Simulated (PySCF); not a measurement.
## Spinor energies of Np⁶²⁺ (neptunium, charge +62)

Start: [Ar] 3d10 4s2 4p1; 4p1/2 filled at m_j = +1/2. Calculated with PySCF 2.14 in an even-tempered Gaussian basis (16 s from 11 bohr⁻², ratio 2.8; 14 p from 15 bohr⁻², ratio 2.8; 8 d from 26 bohr⁻², ratio 2.8; 4 f from 59 bohr⁻², ratio 3): generalised Hartree-Fock with the X2C-1e Hamiltonian and a Gaussian nucleus; one run each with spin-orbit coupling (SO) switched off, then screened by Boettger's factors.

| spinor shell | electrons | ε, spin-free (eV) | ε, screened SO (eV) | weight of nominal j (screened SO) | rms radius, screened SO (bohr) |
| --- | --- | --- | --- | --- | --- |
| 1s1/2 | 2 | -123295.4 | -123208.3 | 1.000 | 0.0150 |
| 2s1/2 | 2 | -26398.9 | -26370.1 | 1.000 | 0.0607 |
| 2p1/2 | 2 | -22568.2 | -25566.8 | 1.000 | 0.0508 |
| 2p3/2 | 4 | -22568.2 | -21506.4 | 1.000 | 0.0605 |
| 3s1/2 | 2 | -9395.7 | -9385.1 | 1.000 | 0.154 |
| 3p1/2 | 2 | -8308.0 | -9034.4 | 1.000 | 0.145 |
| 3p3/2 | 4 | -8308.0 | -8040.7 | 1.000 | 0.163 |
| 3d3/2 | 4 | -7397.1 | -7514.3 | 1.000 | 0.140 |
| 3d5/2 | 6 | -7397.1 | -7311.2 | 1.000 | 0.145 |
| 4s1/2 | 2 | -4553.0 | -4549.9 | 1.000 | 0.318 |
| 4p1/2 | 1 | -4188.6 | -4431.7 | 1.000 | 0.304 |

```json
{"quantity": "E (hartree)", "spin-free": "-25438.16989", "screened SO": "-25533.88554"}
{"quantity": "M_J", "spin-free": "1/2", "screened SO": "1/2"}
{"quantity": "⟨J²⟩", "spin-free": "1.135", "screened SO": "0.750"}
{"quantity": "⟨L²⟩", "spin-free": "2.001", "screened SO": "2.147"}
{"quantity": "⟨S²⟩", "spin-free": "0.750", "screened SO": "0.896"}
```

Each row is a mean over spinors that exchange with the open shell spreads.

Breit and QED terms are absent; they matter most for the inner s and p1/2 levels.

Densities and radii are taken from the X2C orbitals without a picture-change correction, which distorts them close to the nucleus.

Without spin-orbit coupling the j labels of p, d and f shells carry no meaning; the spin-free column gives the mean over the occupied spinors of each nl shell, and its ⟨J²⟩ belongs to a mixture of degenerate components.
